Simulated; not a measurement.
Values are calculated unless marked as measured or tabulated.
The fluorine ion F3.5+, 5.5 electrons, occupied as [He] 2s2 2p(up 1.5, down 0) (fractional occupations, a model configuration).

Code: a radial shooting solver on a logarithmic mesh with Libxc functionals. Model: scalar-relativistic Kohn-Sham, PBEsol, spin-polarised, spherical densities, point nucleus.

Energy parts (eV):
part                     energy
total                 -2550.429
kinetic                2550.716
electron-nucleus      -5653.363
Hartree                 764.048
exchange-correlation   -211.831

Orbitals (lengths in bohr, moments of r in powers of bohr):
orbital  occ.  eigenvalue (eV)  <1/r>
1s up       1        -756.9202  8.619
1s down     1        -754.9657  8.636
2s up       1        -105.2889  1.712
2s down     1        -100.6288  1.680
2p up     1.5         -87.5760  1.625
2p down     0         -82.4985  1.596

The highest occupied level is 2p up at -87.576 eV. Summed over all electrons, <r^2> = 2.986 bohr^2, which gives a Langevin (diamagnetic) susceptibility term of -2.36 x 10^-6 cm^3/mol. The density falls to 0.001 e/bohr^3 at r = 2.15 bohr. Spin moment in Bohr magnetons: 1.5.

The calculation behind this took 0.05 s (wall time) on one thread (processor not recorded).
